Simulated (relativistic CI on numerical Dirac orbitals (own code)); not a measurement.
# Electric-dipole lines of Lv LXXV

These numbers are calculated, not measured: Dirac-Coulomb-Breit CI, separate exchange-only KLI orbitals for each configuration, model QED, unscaled Slater integrals (own radial code, finite nucleus).

CI space (outside the closed core [Ar] 3d10): 4s2 4p6 4d6, 4s2 4p6 4d5 4f, 4s2 4p5 4d7, 4s2 4p4 4d8, 4s 4p6 4d7, 4s 4p6 4d6 4f, 4s2 4p6 4d5 5s, 4p6 4d8, 4s2 4p6 4d5 5p, 4s2 4p6 4d4 5s2, 4s2 4p6 4d5 5d, 4s2 4p4 4d7 5s, 4s2 4p6 4d5 6s, 4s 4p6 4d6 5s, 4s 4p6 4d5 5s2, 4p6 4d7 5s. Levels of other configurations are missing.

```csv
λ vac (Å),Lower,Upper,A (s⁻¹),E lower (10³ cm⁻¹),E upper (10³ cm⁻¹)
19.019,4s2 4p6 4d6 3P_2 [2],4s2 4p6 4d5 4f 1P°_1 [137],6.29e+12,47.6,5305.6
19.259,4s2 4p6 4d6 3F_4 [1],4s2 4p6 4d5 4f 3D°_3 [121],9.47e+12,0.0,5192.4
19.318,4s2 4p6 4d6 3F_4 [1],4s2 4p6 4d5 4f 3D°_3 [118],4.30e+12,0.0,5176.5
19.426,4s2 4p6 4d6 3P_2 [2],4s2 4p6 4d5 4f 3P°_1 [122],1.21e+13,47.6,5195.3
19.437,4s2 4p6 4d6 3P_2 [2],4s2 4p6 4d5 4f 3D°_3 [121],2.30e+12,47.6,5192.4
19.450,4s2 4p6 4d6 3F_4 [1],4s2 4p6 4d5 4f 3F°_4 [112],1.80e+13,0.0,5141.5
19.472,4s2 4p6 4d6 3P_0 [3],4s2 4p6 4d5 4f 1P°_1 [137],1.08e+13,170.1,5305.6
19.497,4s2 4p6 4d6 3P_2 [2],4s2 4p6 4d5 4f 3D°_3 [118],3.46e+12,47.6,5176.5
19.558,4s2 4p6 4d6 3F_4 [1],4s2 4p6 4d5 4f 3D°_3 [105],4.28e+12,0.0,5113.1
19.603,4s2 4p6 4d6 3P_2 [2],4s2 4p6 4d5 4f 3P°_2 [114],1.17e+13,47.6,5148.9
19.670,4s2 4p6 4d6 3P_2 [2],4s2 4p6 4d5 4f 3P°_2 [109],3.11e+12,47.6,5131.6
19.742,4s2 4p6 4d6 3P_2 [2],4s2 4p6 4d5 4f 3D°_3 [105],8.45e+12,47.6,5113.1
19.822,4s2 4p6 4d6 3F_4 [1],4s2 4p6 4d5 4f 3G°_5 [99],1.03e+13,0.0,5045.0
19.942,4s2 4p6 4d6 3F_4 [1],4s2 4p6 4d5 4f 5F°_5 [97],2.43e+12,0.0,5014.6
22.489,4s2 4p6 4d6 3G_5 [7],4s2 4p5 4d7 3F°_4 [180],1.27e+12,1503.1,5949.8
22.537,4s2 4p6 4d6 3H_6 [8],4s2 4p5 4d7 3G°_5 [179],1.37e+12,1506.3,5943.5
22.690,4s2 4p6 4d6 3F_4 [1],4s2 4p5 4d7 3D°_3 [50],8.48e+11,0.0,4407.3
22.941,4s2 4p6 4d6 3H_6 [8],4s2 4p5 4d7 3H°_6 [173],1.20e+12,1506.3,5865.3
22.956,4s2 4p6 4d6 5D_3 [4],4s2 4p5 4d7 5D°_3 [165],1.01e+12,1449.1,5805.2
23.046,4s2 4p6 4d6 3G_5 [7],4s2 4p5 4d7 3H°_5 [169],1.12e+12,1503.1,5842.3
23.090,4s2 4p6 4d6 5D_4 [5],4s2 4p5 4d7 5D°_4 [163],8.86e+11,1451.0,5781.9
23.492,4s2 4p6 4d6 3F_4 [1],4s2 4p5 4d7 3G°_5 [44],5.36e+11,0.0,4256.8
25.710,4s2 4p6 4d6 5D_3 [4],4s2 4p6 4d5 4f 3F°_4 [141],7.92e+11,1449.1,5338.6
25.840,4s2 4p6 4d6 5D_4 [5],4s2 4p6 4d5 4f 3G°_5 [139],1.84e+12,1451.0,5321.0
25.981,4s2 4p6 4d6 3G_5 [7],4s2 4p6 4d5 4f 3H°_6 [143],1.81e+12,1503.1,5352.1
26.094,4s2 4p6 4d6 5D_3 [4],4s2 4p6 4d5 4f 3G°_4 [135],9.85e+11,1449.1,5281.3
26.223,4s2 4p6 4d6 3H_6 [8],4s2 4p6 4d5 4f 3I°_7 [138],1.84e+12,1506.3,5319.8
26.376,4s2 4p6 4d6 1G_4 [13],4s2 4p6 4d5 4f 3H°_5 [150],1.31e+12,1643.5,5434.9
26.506,4s2 4p6 4d6 3F_4 [1],4s2 4p6 4d5 4f 3G°_5 [39],1.16e+12,0.0,3772.7
26.727,4s2 4p6 4d6 3P_2 [2],4s2 4p6 4d5 4f 3F°_3 [40],7.61e+11,47.6,3789.2
```

Terms are leading LS components. Brackets give the number of a level in order of energy, since labels repeat. The list gives strong lines, with weight on those to low levels, without lines whose two gauges differ by over a factor of 2.5, among the lowest 200 of 2898 levels, so that lines to higher ones, which can be the strongest, are missing. Levels whose partners in the same complex of configurations lie outside the list can be far off, and so can their lines. Rates are taken at the computed energies, electric ones in the length gauge.

At this charge energies of transitions that change n are usually good to better than 1 %, and those within a shell (Δn = 0) to a few per cent.

**Question.** From the table, what is the radiative lifetime of 4s2 4p6 4d5 4f 1P°_1?

**Answer.** The listed rates from this level add up to about 1.71e+13 s⁻¹, 99 % of its decay; with all channels τ = 5.77e-14 s.

LS names give the leading component of a level, which can be under half, so a name can repeat, a term be missing and a line seem to break the LS rules.

Cost: the calculation behind this needed 2.3 s on one thread (processor not recorded).
